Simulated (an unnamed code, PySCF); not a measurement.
Stretching the Si1–H3 bond in BrH3Si (SMILES [SiH3]Br) (multiplicity 1 held, fragments rigid). Energies count from the point at 1.476 Å.
Geometry at that point (charge 0, multiplicity 1):
```xyz
5

Si    -1.4770     0.0448     0.0178
Br     0.7572    -0.0230    -0.0091
H     -1.9032     1.4226    -0.2939
H     -1.9369    -0.3488     1.3635
H     -1.9821    -0.8973    -0.9993
```

R- and RO- levels are restricted; in cc, def2 and unpolarised 6-31G sets they are followed outwards from rest. U- levels take the lowest unrestricted solution at each point, which mixes spins at long bonds. Active spaces are followed from a long bond inwards. Curves can end on different states.

Frozen-core correlation. Filled d and f shells under p-block atoms count as core. Rows in LANL2DZ carry no dispersion term and start afresh at each structure. LANL2DZ brings its own core potentials from Na on.

The values were computed with the unnamed code; PySCF for LANL2DZ rows. Values without a source in brackets are computed.

```json
[
 {"level": "U-HF/LANL2DZ", "energy at R = 4.722 Å (kJ/mol)": "298.1"},
 {"level": "U-PBE/def2-TZVPP", "energy at R = 4.722 Å (kJ/mol)": "?"},
 {"level": "R-B3LYP/LANL2DZ", "energy at R = 4.722 Å (kJ/mol)": "549.6"},
 {"level": "R-B3LYP/def2-TZVPP", "energy at R = 4.722 Å (kJ/mol)": "539.7"},
 {"level": "U-SCS-MP2/def2-TZVPP", "energy at R = 4.722 Å (kJ/mol)": "399.8"},
 {"level": "R-CCSD/def2-TZVPP", "energy at R = 4.722 Å (kJ/mol)": "443.7"},
 {"level": "SC-NEVPT2 on CASSCF(2,2)/def2-TZVPP", "energy at R = 4.722 Å (kJ/mol)": "?"},
 {"level": "FIC-MRCISD on CASSCF(2,2)/def2-TZVPP", "energy at R = 4.722 Å (kJ/mol)": "392.2"},
 {"level": "FIC-MRCISD+Q on CASSCF(2,2)/def2-TZVPP", "energy at R = 4.722 Å (kJ/mol)": "396.4"}
]
```

At this distance restricted coupled cluster ends too high (R-CCSD 443.7 kJ/mol, against 396.4 from FIC-MRCISD+Q): this is a failure of the method on a closed-shell reference as the bond breaks, not the bond's true energy.

Task: Complete the blanks.

Result: 
- U-PBE/def2-TZVPP, energy at R = 4.722 Å (kJ/mol): 372.5
- SC-NEVPT2 on CASSCF(2,2)/def2-TZVPP, energy at R = 4.722 Å (kJ/mol): 380.6

Doubts at one or more of the structures used: a spin-contaminated determinant (U-HF/LANL2DZ, U-PBE/def2-TZVPP, U-SCS-MP2/def2-TZVPP); a restricted determinant that unrestricted orbitals would lower (R-B3LYP/def2-TZVPP, R-CCSD/def2-TZVPP); other coupled-cluster roots lie near (R-CCSD/def2-TZVPP); T1 above 0.05 (R-CCSD/def2-TZVPP).
